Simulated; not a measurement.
Total energies of `[CH3][Zn][CH2][CH2][GeH3]`.

Cartesian coordinates in Å:
```
C -0.4708 -2.2108 2.0787
Zn 0.1894 -1.2745 0.5096
C 0.8952 -0.3640 -1.0804
C 0.9410 1.1636 -1.0003
Ge -0.8343 1.9186 -0.6757
H -1.5633 -2.1890 2.1123
H -0.1550 -3.2574 2.0813
H -0.0996 -1.7466 2.9964
H 0.2857 -0.6757 -1.9373
H 1.8985 -0.7621 -1.2766
H 1.3409 1.6127 -1.9168
H 1.5872 1.5033 -0.1853
H -1.3982 1.2714 0.6136
H -0.8226 3.4475 -0.4917
H -1.7941 1.5629 -1.8277
```

Charge 0, multiplicity 1. For Zn the d shell is correlated and the shells below it are frozen. Correlated methods include outer-core shells of Ge, which these sets cover unevenly. Scalar relativity is left out up to krypton. All single points use the PBE0-D4/def2-TZVP geometry. It is one conformer, not always the lowest. Basis def2-TZVPP, the Gaussian-basis code of the program.

RPA on PBE orbitals: Hartree–Fock energy of these orbitals -3972.50794 Eh, correlation -1.99987 Eh (frozen core).

```csv
functional,energy without D4 (Eh),D4 term (kJ/mol)
BLYP,-3976.81520,-65.1
B97M-V,-3976.02035,–
PBE0,-3976.09434,-25.6
B3LYP,-3976.86707,-48.3
r2SCANh,-3976.63052,-8.2
r2SCAN0,-3976.59113,-9.1
HSE06 (plane-wave form),-3976.08487,-24.0
BHLYP,-3976.61034,-38.2
CAM-B3LYP,-3976.91639,-26.2
LC-ωPBE,-3976.18958,–
ωB97X-V,-3976.36748,–
ωB97M-V,-3976.45966,–
B2PLYP,-3975.98746,–
PBE-QIDH,-3975.50720,–
```

Problem. Give the same for LDA (SPW92), PBE, revPBE, r2SCAN. (Best estimate.)

Solution. Computed: 
```
 functional  energy without D4 (Eh)  D4 term (kJ/mol)
LDA (SPW92)             -3969.54455                 –
        PBE             -3975.99590             -30.0
     revPBE             -3976.43903             -88.3
     r2SCAN             -3976.65846              -7.7
```

B3LYP takes the VWN-RPA correlation (the form of Gaussian; ORCA's B3LYP/G). HSE06 is the plane-wave form, built on full-range PBE exchange. The double hybrids freeze the cores in their second-order part.

LC-ωPBE has ω = 0.4 bohr⁻¹.

Wall times of runs on this molecule (15 atoms): PBE0-D4/def2-TZVPP single point, 5.5 s; B97M-V/def2-TZVPP single point, 6.5 s; wB97X-V/def2-TZVPP single point, 6.5 s; wB97M-V/def2-TZVPP single point, 8 s; PBE0-D4/def2-TZVP relaxation, 27 s; PBE0-D4/def2-TZVP vibrational analysis, 3.3 min. They ran on one NVIDIA H100 GPU, with 2 threads of AMD EPYC 7R13. The hosts and some GPUs were shared, and the program was a development build.
